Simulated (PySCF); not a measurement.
Al(H)2(Me)(AsH3) (CH8AlAs), SMILES [AsH3].[CH3][AlH2] (of its parts, which are bonded in the computed structure), neutral, multiplicity 1.

The structure is a stationary point at ωB97X-D3(BJ)/def2-SVP. The structure was generated by enumeration; whether it is a known compound was not checked.

Computed with PBE/def2-TZVP run with PySCF.

Computed frontier levels, gap, dipole moment and polarisability:
| Item | Result |
|---|---|
| highest occupied level | -6.26 eV |
| lowest empty level | -1.09 eV |
| orbital gap | 5.16 eV |
| dipole moment | 0.746 e·Å |
| quadrupole, principal values (traceless, Buckingham form, about the centre of nuclear charge) | -3.16, -1.43, 4.59 D·Å |
| mean static polarisability | 79.5 bohr³ (11.78 Å³) |
| polarisability, principal values | 68.6, 76.1, 93.9 bohr³ |
